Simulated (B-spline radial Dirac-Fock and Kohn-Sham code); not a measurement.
**Scattering functions of Sr⁺**

System: strontium as Sr⁺ in the configuration [Kr] 5s1.

The computed values come from a B-spline atomic structure program: relativistic Hartree-Fock (Dirac-Fock) wave functions, averaged over the configuration. f₀ is the Fourier transform of the spherical electron density, S the Waller-Hartree incoherent function, and s = sin θ/λ.

```
s (Å⁻¹)      f₀       S
      0  37.000   0.000
   0.08  35.201   2.088
    0.1  34.398   2.817
   0.11  33.976   3.179
   0.13  33.111   3.903
   0.16  31.788   4.996
   0.18  30.902   5.720
   0.21  29.582   6.778
   0.25  27.868   8.122
   0.29  26.252   9.397
   0.35  24.082  11.183
    0.4  22.515  12.531
   0.47  20.628  14.184
   0.56  18.547  15.979
   0.65  16.680  17.548
   0.76  14.585  19.287
    0.9  12.229  21.280
   1.05  10.179  23.155
   1.23   8.386  25.071
   1.44   7.041  26.890
   1.69   6.086  28.568
   1.98   5.367  30.042
   2.32   4.673  31.357
```

f₀ starts at the number of electrons, 37, and has fallen to half at s ≈ 0.56 Å⁻¹. The sum of ⟨r²⟩ over the electrons is 45.01 bohr².
